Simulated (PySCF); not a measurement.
A species of formula C5H6F2 has this rotational fingerprint, computed with PBE0-D3(BJ)/def2-SVP geometry optimisation, gas phase in PySCF:

| Property | Result |
| --- | --- |
| Rotational constants | A = 5273, B = 1856, C = 1703 MHz |
| Dipole components | \|μa\| = 0.79 D, \|μb\| = 2.39 D, \|μc\| = 0.11 D |
| Inertial defect | -71.38 u·Å² |
| κ | -0.91 |

Problem. Which candidate fits, each taken in the one conformer that was computed?
A. `[F:1][CH2:2][C@@:3]12[CH2:4][C@@H:5]1[C@@H:6]2[F:7]` with F1–C2–C3–C4 -135°
B. `[CH2:1]=[C:2]([F:3])/[C:4]([F:5])=[CH:6]/[CH3:7]` with C1–C2–C4–F5 0°
C. `[F:1][CH2:2][CH2:3][C:4]1=[C:5]([F:6])[CH2:7]1` with F1–C2–C3–C4 177°, C2–C3–C4–C5 122°
D. `[CH2:1]=[CH:2][C@@:3]1([F:4])[CH2:5][C@@H:6]1[F:7]` with C1–C2–C3–F4 -1°

Solution. D. It is C=C[C@@]1(F)C[C@@H]1F, a near-prolate asymmetric top, point group C1. The candidates at the same level (rigid rotor, commonest isotopes):

```tsv
SMILES	A (MHz)	B (MHz)	C (MHz)	μa (D)	μb (D)	μc (D)	Δ (u·Å²)	point group	rotor
C=C[C@@]1(F)C[C@@H]1F	5273	1856	1703	0.79	2.39	0.11	-71.38	C1	near-prolate asymmetric top
FCCC1=C(F)C1	7775	1066	991.2	0.29	0.62	0.07	-29.35	C1	near-prolate asymmetric top
FC[C@@]12C[C@@H]1[C@@H]2F	4657	1992	1666	1.21	1.70	0.05	-58.91	C1	asymmetric top
C=C(F)/C(F)=C/C	4713	1884	1357	0.70	0.18	0.01	-3.15	near Cs	asymmetric top
```

`FC[C@@]12C[C@@H]1[C@@H]2F` has A 12 % too low; `C=C(F)/C(F)=C/C` has C 20 % too low; `FCCC1=C(F)C1` has A 47 % too high. No structure here is proved a minimum.

Cost: 4 timed runs behind this (PBE0-D3(BJ)/def2-SVP geometry optimisation; inputs of 13 atoms) took 47 to 68 s of wall time each, on one thread of Arm Neoverse V1 or Arm Neoverse V2. The hosts were shared with other jobs.
